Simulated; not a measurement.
Values are calculated unless marked as measured or tabulated.
Task: Valence configurations of the mendelevium ion Md3+ (all share [Rn]). Code: a radial shooting solver on a logarithmic mesh with Libxc functionals. Model: Dirac Kohn-Sham, PBEsol, spin-unpolarised, spherical densities, point nucleus; open shells fill j = l - 1/2 first. Order these by energy: 5f10.5 7s1.5; 5f12; 5f11.5 7s0.5; 5f10.5 6d1 7s0.5; 5f11 6d1; 5f11 7p1; 5f11.5 7p0.5; 5f11.5 6d0.5; 5f10 7s2; 5f11 7s1.

Result: From the lowest, in eV above it: 5f12 0.000; 5f11.5 7s0.5 5.386; 5f11.5 6d0.5 5.433; 5f11.5 7p0.5 8.237; 5f11 6d1 11.612; 5f11 7s1 11.949; 5f11 7p1 17.854; 5f10.5 6d1 7s0.5 18.856; 5f10.5 7s1.5 19.743; 5f10 7s2 28.828. NIST lists [Rn] 5f12 as the ground configuration; this level of theory agrees among the configurations tried. The energies are those of spherical spin-averaged densities, not of single terms.

Cost: 10 timed runs behind this took 0.21 to 0.23 s of wall time each (median 0.21 s), on one thread (processor not recorded).
